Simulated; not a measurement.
Reactions of `[NH2][Cd][Cl]`.

Calculated with an electronic-structure code (gas phase, PBE0-D4/def2-TZVP geometries, no zero-point term in ΔE). CCSD(T)/CBS adds triple-zeta CCSD(T) − MP2 to the extrapolated MP2 energy (def2 sets, frozen cores). This one scheme is used for every species. DFT in def2-TZVPP. def2 core potentials past Kr. For Cd outer-core shells are correlated without core-valence functions, which leaves a few kJ/mol of doubt a bond. Each species was taken in one conformer, which may not be the lowest.

| reaction | LDA (SPW92) (eV) | HF/CBS(def2) (eV) | RPA@PBE/def2-TZVPP (eV) |
| --- | --- | --- | --- |
| `[NH2][Cd][Cl]` + H₂S → `[NH2][Cd][SH]` + HCl | 0.23 | 0.52 | 0.32 |
| `[NH2][Cd][Cl]` + H₂O → `[OH][Cd][Cl]` + NH₃ | -0.06 | -0.22 | -0.11 |
| `[NH2][Cd][Cl]` + silanol → `[NH2][Cd][O][SiH3]` + HCl | 0.94 | 1.15 | 0.78 |
| `[NH2][Cd][Cl]` + HCl → `[Cl][Cd][Cl]` + NH₃ | -1.14 | -1.66 | -1.15 |
| `[NH2][Cd][Cl]` + ethane → `C[CH2][Cd][NH2]` + HCl | 1.43 | 2.10 | 1.45 |

Problem. Give the CCSD(T)/CBS values in the same order. (An estimate is asked.)

Solution. The program gave: 0.32, -0.11, 0.96, -1.32, 1.62 eV.

Largest T1 diagnostic: 0.015, for `[OH][Cd][Cl]`.

Wall times of runs on species here (2 to 11 atoms): PBE0-D4/def2-TZVPP single point (12 runs), 0.2 to 3.4 s each; PBE0-D4/def2-TZVP vibrational analysis (12 runs), 0.8 s to 2.1 min each. They ran on 2 to 4 threads of various AMD EPYC, Arm Neoverse and Intel Xeon processors (where recorded). Some hosts were shared with other jobs. The program was a development build.
